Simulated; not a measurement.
Task: Species: Es I. Configuration: [Rn] 5f11 7p2 (not the ground configuration). All-electron calculation, Dirac Kohn-Sham, PBE, spin-unpolarised, spherical densities, point nucleus; open shells are shared between the two j in proportion to 2j + 1. Program: a radial shooting solver on a logarithmic mesh with Libxc functionals. Some entries of the table are withheld. Estimate them.

| orbital | occ. | eigenvalue (hartree) | <1/r> (bohr^-1) | r(max) (bohr) |
|---|---|---|---|---|
| 1s1/2 | 2 | -5107.250 | 142.0 | 0.007033 |
| 2s1/2 | 2 | (1) | 36.48 | 0.04315 |
| 2p1/2 | 2 | -947.9576 | 36.29 | 0.03012 |
| 2p3/2 | 4 | -743.7147 | 24.82 | 0.04002 |
| 3s1/2 | 2 | -253.4255 | 13.12 | 0.1224 |
| 3p1/2 | 2 | -238.3210 | 12.99 | 0.1128 |
| 3p3/2 | 4 | -190.3492 | 9.940 | 0.1323 |
| 3d3/2 | 4 | -167.3718 | (2) | 0.1011 |
| 3d5/2 | 6 | -158.1013 | (3) | 0.1062 |
| 4s1/2 | 2 | -67.29155 | 5.621 | 0.2716 |
| 4p1/2 | 2 | -60.36288 | 5.498 | 0.2670 |
| 4p3/2 | 4 | -47.40009 | 4.455 | 0.3039 |
| 4d3/2 | 4 | -36.67537 | 4.282 | 0.2906 |
| 4d5/2 | 6 | -34.36578 | 4.084 | 0.3008 |
| 4f5/2 | 6 | (4) | 3.843 | 0.2516 |
| 4f7/2 | 8 | (5) | 3.769 | 0.2560 |
| 5s1/2 | 2 | -15.45979 | 2.543 | 0.5538 |
| 5p1/2 | 2 | -12.63214 | 2.426 | 0.5659 |
| 5p3/2 | 4 | -9.30818 | 2.028 | 0.6397 |
| 5d3/2 | 4 | -5.22467 | 1.808 | 0.6785 |
| 5d5/2 | 6 | -4.73293 | 1.729 | 0.7017 |
| 6s1/2 | 2 | -2.25146 | 1.054 | 1.165 |
| 6p1/2 | 2 | -1.42090 | 0.9308 | 1.265 |
| 6p3/2 | 4 | -0.91332 | 0.7555 | 1.484 |
| 5f5/2 | 4.71429 | -0.32202 | 1.193 | 0.8399 |
| 5f7/2 | 6.28571 | -0.25634 | 1.152 | 0.8579 |
| 7s1/2 | 0 | -0.22029 | 0.3415 | 3.084 |
| 6d3/2 | 0 | -0.12068 | 0.4316 | 2.138 |
| 7p1/2 | 0.666667 | -0.10472 | 0.2540 | 4.127 |
| 6d5/2 | 0 | -0.09966 | 0.3929 | 2.300 |
| 7p3/2 | 1.33333 | -0.07573 | 0.2128 | 4.933 |

Result: 
(1) 2s1/2 eigenvalue (hartree): -981.4309
(2) 3d3/2 <1/r> (bohr^-1): 9.844
(3) 3d5/2 <1/r> (bohr^-1): 9.283
(4) 4f5/2 eigenvalue (hartree): -20.23481
(5) 4f7/2 eigenvalue (hartree): -19.59753

Time and hardware: the calculation behind this took 0.22 s of wall time on one thread (processor not recorded).
